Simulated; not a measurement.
Values are calculated unless marked as measured or tabulated.
Problem. These are the eigenvalues of the occupied orbitals of an atom or ion with whole-number occupations (eV). Code: a radial shooting solver on a logarithmic mesh with Libxc functionals. Model: scalar-relativistic Kohn-Sham, LDA (Slater exchange, Perdew-Wang correlation), spin-unpolarised, spherical densities, finite nucleus; Fermi nuclear charge, rms radius of each element as measured or else 0.836 A^(1/3) + 0.57 fm.

| orbital | eigenvalue |
|---|---|
| 1s | -138894.0 |
| 2s | -26736.72 |
| 2p | -21605.26 |
| 3s | -6910.144 |
| 3p | -5509.421 |
| 3d | -4425.642 |
| 4s | -1836.746 |
| 4p | -1380.440 |
| 4d | -968.0050 |
| 4f | -547.8941 |
| 5s | -425.3801 |
| 5p | -278.9332 |
| 5d | -138.3275 |
| 6s | -65.0536 |
| 6p | -31.5960 |
| 5f | -11.5205 |
| 7s | -9.7515 |

Which element is it, and in what charge state? The configuration may be excited.

Solution. Z = 99, einsteinium, charge +1: Es+ in [Rn] 5f11 7s1. The list shows which subshells hold electrons but not how many an open one holds; the 1s level, -5104.3 hartree, gives Z - s = 101.0 by -(Z - s)^2/2, which with screening and relativity narrows Z to a few neighbours, and the depths of the outer levels then fix element, charge and occupations together.

Timing: the run behind this took 0.25 s (wall time) on one thread (processor not recorded).
